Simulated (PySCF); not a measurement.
Calculation: PBE0-D4/def2-TZVP run with PySCF.

```python
import json, numpy as np
from pyscf import gto, dft
from fastk import lowrank_exchange
atoms = """
B      1.489791    -0.125757    -0.053350
Si    -0.460362     0.310039     0.001230
O     -1.373968    -1.064532     0.114656
H      1.923173    -1.237933    -0.005717
H      2.274681     0.774234    -0.137891
H     -0.822968     1.088617    -1.224766
H     -0.724970     1.220341     1.159791
H     -2.325575    -0.960630     0.147452
"""
def scf(charge, spin, dm0=None):
    mol = gto.M(atom=atoms, basis='def2-tzvp', ecp={}, charge=charge, spin=spin, verbose=4, max_memory=5040)
    mf = dft.KS(mol, xc='pbe0').density_fit(auxbasis="def2-universal-jkfit")
    mf.disp = 'd4'
    mf.grids.level = 3
    mf.conv_tol = 1e-8
    mf.max_cycle = 60
    mf.kernel(dm0)
    if not mf.converged:
        mf = mf.newton().run(mf.mo_coeff, mf.mo_occ).undo_soscf()
    return mf
mf = scf(0, 0)
lowrank_exchange(mf)  # same exchange matrices as the stock routine, built faster for response steps
e, occ = np.ravel(mf.mo_energy), np.ravel(mf.mo_occ)
ev = 27.211386245988
occupied, empty = np.sort(e[occ > 0]) * ev, np.sort(e[occ == 0]) * ev
print("highest occupied levels (eV):", np.round(occupied[-6:], 3))
print("lowest empty levels (eV):", np.round(empty[:6], 3))
res = dict(converged=bool(mf.converged), energy=mf.e_tot, dispersion=float(mf.get_dispersion()) if mf.do_disp() else 0.0, nlc=bool(mf.do_nlc()), nao=mf.mol.nao, cycles=mf.cycles,
           occupied=occupied[-8:].tolist(), empty=empty[:8].tolist(), dipole=mf.dip_moment().tolist(), s2=float(mf.spin_square()[0]),
           mulliken=mf.mulliken_pop(verbose=3)[1].tolist(), meta_lowdin=mf.mulliken_meta(verbose=3)[1].tolist())
mf.grids = dft.gen_grid.Grids(mf.mol).set(level=1).build()  # coarser grid for the response steps
for singlet, n in ((True, 6), (False, 3)):
    td = mf.TDA(); td.singlet = singlet; td.nstates = n; td.conv_tol = 1e-4; td.kernel(); td.analyze(verbose=3)
    res["singlets" if singlet else "triplets"] = dict(e=(td.e * ev).tolist(), converged=np.ravel(td.converged).tolist(), f=td.oscillator_strength().tolist() if singlet else None)
json.dump(res, open("result.json", "w"))
```

Output (fastk is a local helper that only speeds up exchange builds; the second block of atomic charges is the meta-Löwdin one):

```
nuclear repulsion = 98.4417682149575
number of shells = 55
number of NR pGTOs = 195
number of NR cGTOs = 129
basis = def2-tzvp
ecp = {}

******** <class 'pyscf.df.df_jk.DFRKS'> ********
method = DFRKS
initial guess = minao
damping factor = 0
level_shift factor = 0
DIIS = <class 'pyscf.scf.diis.CDIIS'>
diis_start_cycle = 1
diis_space = 8
diis_damp = 0
SCF conv_tol = 1e-08
SCF conv_tol_grad = None
SCF max_cycles = 60
direct_scf = False
XC library pyscf.dft.libxc version 7.1.2
    S. Lehtola, C. Steigemann, M. J. T. Oliveira, and M. A. L. Marques,  SoftwareX 7, 1–5 (2018)
XC functionals = pbe0
    C. Adamo and V. Barone,  J. Chem. Phys. 110, 6158 (1999)
    M. Ernzerhof and G. E. Scuseria,  J. Chem. Phys. 110, 5029 (1999)
radial grids:
    Treutler-Ahlrichs [JCP 102, 346 (1995); DOI:10.1063/1.469408] (M4) radial grids

becke partition: Becke, JCP 88, 2547 (1988); DOI:10.1063/1.454033
grids dens level: 3
symmetrized grids: False
small_rho_cutoff = 0
Initial guess from minao.
tot grids = 96352
******** <class 'pyscf.df.df.DF'> ********
auxbasis = def2-universal-jkfit
Calc dispersion correction with DFTD4.
Parameters: xc=pbe0, atm=True
init E= -392.298786399266
  HOMO = -0.316940963289438  LUMO = -0.145467081017301  gap/eV = 4.66604
cycle= 1 E= -392.286055950551  delta_E= 0.0127  |g|= 0.71  |ddm|= 1.94
  HOMO = -0.18082634683243  LUMO = -0.0767270522584838  gap/eV = 2.83269
cycle= 2 E= -392.118036689189  delta_E= 0.168  |g|= 1.18  |ddm|=  1.1
  HOMO = -0.296992116504493  LUMO = -0.0824259650014838  gap/eV = 5.83864
cycle= 3 E= -392.374690702459  delta_E= -0.257  |g|= 0.0549  |ddm|= 0.784
  HOMO = -0.304689610191647  LUMO = -0.0903395515117751  gap/eV = 5.83276
cycle= 4 E= -392.375370343216  delta_E= -0.00068  |g|= 0.0128  |ddm|= 0.0461
  HOMO = -0.302222242807235  LUMO = -0.0872487647652846  gap/eV = 5.84973
cycle= 5 E= -392.375410643354  delta_E= -4.03e-05  |g|= 0.00292  |ddm|= 0.012
  HOMO = -0.302735288862194  LUMO = -0.0878537551166403  gap/eV = 5.84722
cycle= 6 E= -392.375413571958  delta_E= -2.93e-06  |g|= 0.000479  |ddm|= 0.00337
  HOMO = -0.302644619731028  LUMO = -0.0877280049981977  gap/eV = 5.84818
cycle= 7 E= -392.375413654535  delta_E= -8.26e-08  |g|= 6.9e-05  |ddm|= 0.000524
  HOMO = -0.302652636569478  LUMO = -0.0877396007350768  gap/eV = 5.84808
cycle= 8 E= -392.375413655859  delta_E= -1.32e-09  |g|= 1.81e-05  |ddm|= 6.91e-05
  HOMO = -0.302654752227568  LUMO = -0.087739967010414  gap/eV = 5.84813
Extra cycle  E= -392.375413655862  delta_E= -2.5e-12  |g|= 2.11e-05  |ddm|= 2.63e-05
converged SCF energy = -392.375413655862
highest occupied levels (eV): [-12.91  -10.643 -10.335  -9.947  -8.622  -8.236]
lowest empty levels (eV): [-2.388  0.222  1.583  1.877  2.307  2.953]
Calc dispersion correction with DFTD4.
Parameters: xc=pbe0, atm=True
Dipole moment(X, Y, Z, Debye): -0.85166,  0.48372,  0.00668
 ** Mulliken atomic charges  **
charge of    0B =     -0.05879
charge of    1Si =      0.28379
charge of    2O =     -0.52801
charge of    3H =      0.04395
charge of    4H =      0.03519
charge of    5H =     -0.04750
charge of    6H =     -0.04754
charge of    7H =      0.31891
 ** Mulliken atomic charges  **
charge of    0B =     -0.18625
charge of    1Si =      0.74000
charge of    2O =     -0.75790
charge of    3H =      0.03996
charge of    4H =      0.03615
charge of    5H =     -0.11236
charge of    6H =     -0.11232
charge of    7H =      0.35273
tot grids = 29136

******** <class 'pyscf.tdscf.rks.TDA'> for <class 'pyscf.df.df_jk.DFRKS'> ********
nstates = 6 singlet
deg_eia_thresh = 1.000e-03
wfnsym = None
conv_tol = 0.0001
eigh lindep = 1e-12
eigh level_shift = 0
eigh max_cycle = 100

Excitation energies (eV)
[4.21942926 5.19816528 5.56312095 6.65555856 7.06462916 7.21667064]

** Singlet excitation energies and oscillator strengths **
Excited State   1:      4.21943 eV    293.84 nm  f=0.0078
Excited State   2:      5.19817 eV    238.52 nm  f=0.0348
Excited State   3:      5.56312 eV    222.87 nm  f=0.0000
Excited State   4:      6.65556 eV    186.29 nm  f=0.0018
Excited State   5:      7.06463 eV    175.50 nm  f=0.0027
Excited State   6:      7.21667 eV    171.80 nm  f=0.0592

******** <class 'pyscf.tdscf.rks.TDA'> for <class 'pyscf.df.df_jk.DFRKS'> ********
nstates = 3 triplet
deg_eia_thresh = 1.000e-03
wfnsym = None
conv_tol = 0.0001
eigh lindep = 1e-12
eigh level_shift = 0
eigh max_cycle = 100

Excitation energies (eV)
[3.17991214 4.74864322 4.76548301]

** Triplet excitation energies and oscillator strengths **
Excited State   1:      3.17991 eV    389.90 nm  f=0.0000
Excited State   2:      4.74864 eV    261.09 nm  f=0.0000
Excited State   3:      4.76548 eV    260.17 nm  f=0.0000
```

Cost: roughly 27 core-seconds.
